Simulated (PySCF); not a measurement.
C6H6O, SMILES C1(=C=C)COC=C1. Heavy atoms are numbered as in [CH2:1]=[C:2]=[C:3]1[CH:4]=[CH:5][O:6][CH2:7]1. Hydrogens are named by the atom that carries them.

Geometry optimised at B3LYP-D3(BJ)/def2-SVP. The structure was generated by enumeration, and PubChem lists no compound with its InChIKey, so it may never have been made. Other conformers were not sampled.

All values below come from PySCF with M06-2X/def2-TZVP.

ESP charges are fitted to the potential on shells at 1.4 to 2.0 van der Waals radii. Atomic charges (e), one atom of each kind:

| atom | Mulliken | meta-Löwdin | IAO | ESP fit |
|---|---|---|---|---|
| C1 (CH2) | -0.40 | -0.29 | -0.35 | -0.47 |
| C2 | 0.05 | -0.03 | -0.02 | -0.20 |
| C3 | 0.01 | -0.04 | -0.05 | 0.44 |
| C4 (CH) | -0.22 | -0.21 | -0.24 | -0.57 |
| C5 (CH) | 0.03 | 0.10 | 0.08 | 0.08 |
| O6 | -0.28 | -0.35 | -0.36 | -0.26 |
| C7 (CH2) | -0.06 | 0.01 | -0.05 | -0.08 |
| H on C1 | 0.15 | 0.13 | 0.16 | 0.21 |
| H on C4 | 0.15 | 0.14 | 0.17 | 0.25 |
| H on C5 | 0.16 | 0.14 | 0.17 | 0.16 |
| H on C7 | 0.14 | 0.13 | 0.16 | 0.11 |

Question: Give the Mayer and Wiberg (Löwdin basis) orders of the bonds. (An estimate is asked for; the answer gives what the named calculation found.)

Answer: 
```csv
bond,Mayer,Wiberg
C1–C2,1.97,2.19
C2–C3,1.78,1.88
C3–C4,1.04,1.20
C4–C5,1.80,1.92
C5–O6,1.09,1.61
C3–C7,1.01,1.09
O6–C7,0.92,1.34
```
